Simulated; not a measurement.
Isolated molecules relaxed with PBE0-D4/def2-TZVP; ΔE leaves out vibrations. CCSD(T)/CBS is the MP2 limit (def2-TZVPP, def2-QZVPP) plus CCSD(T) − MP2 in def2-TZVPP, frozen cores. This one scheme is used for every species. DFT in def2-TZVPP. For As outer-core shells are correlated without core-valence functions, which leaves a few kJ/mol of doubt a bond. Scalar relativity is left out up to krypton. One conformer a species, not always the lowest.

Reaction (substitution at a C–N bond): `CN[AsH]O` + `OB(O)S` → `COB(O)S` + `N[AsH]O`

`CN[AsH]O`:

Z-matrix (Å, degrees):
```
C
N 1 1.450
H 1 1.096 2 113.7
H 1 1.093 2 109.9 3 -122.1
H 1 1.093 2 109.0 3 120.1
As 2 1.820 1 121.4 3 -66.9
H 2 1.010 1 113.0 3 70.5
O 6 1.813 2 103.8 1 44.2
H 6 1.525 2 93.1 1 -47.7
H 8 0.961 6 108.7 2 108.5
```

`OB(O)S`:

Z-matrix (Å, degrees):
```
B
O 1 1.357
S 1 1.829 2 115.3
O 1 1.365 2 119.2 3 180.0
H 2 0.961 1 112.0 3 -180.0
H 3 1.342 1 96.9 2 -180.0
H 4 0.957 1 115.3 2 -180.0
```

`COB(O)S`:

```xyz
10

C     0.051    1.434    0.714
O    -0.439    0.653   -0.357
B    -0.133   -0.663   -0.492
O    -0.636   -1.361   -1.545
S     0.941   -1.512    0.718
H     1.144    1.472    0.705
H    -0.283    1.035    1.676
H    -0.340    2.443    0.594
H    -1.183   -0.803   -2.106
H     0.877   -2.698    0.095
```

`N[AsH]O`:

Z-matrix (Å, degrees):
```
N
As 1 1.827
H 1 1.011 2 115.8
H 1 1.010 2 113.6 3 129.0
O 2 1.810 1 103.9 3 -42.7
H 2 1.523 1 93.2 3 49.8
H 5 0.961 2 108.9 1 -109.9
```

| level | ΔE (eV) |
| --- | --- |
| ωB97M-V | 0.12 |
| CCSD/CBS(def2) | 0.15 |

Task: What does CCSD(T)/CBS give? (Best estimate.)

Result: Computed: +0.15 eV. The listed levels differ from it by -0.03, 0.00 eV.

Largest T1 diagnostic among the species: 0.012.

In def2-TZVPP, CCSD(T) changes the Hartree–Fock value by +0.06 eV (the triples alone add +0.00 eV) and MP2 changes it by +0.09 eV.

CCSD(T)/CBS has its own doubt, a few kJ/mol and more with outer-core shells, so smaller differences from it don't rank the levels.

Wall times of runs on species here (7 to 10 atoms): PBE0-D4/def2-TZVPP single point (4 runs), 2.4 to 4.3 s each on 2 to 4 threads; wB97M-V/def2-TZVPP single point (4 runs), 9.5 to 18 s each on 2 to 4 threads; MP2/def2-QZVPP single point (3 runs), 19 to 47 s each on 2 to 4 threads; PBE0-D4/def2-TZVP vibrational analysis (2 runs), 77 to 88 s each on 2 threads. They ran on various AMD EPYC and Arm Neoverse processors (where recorded). Some hosts were shared, and the program was a development build.
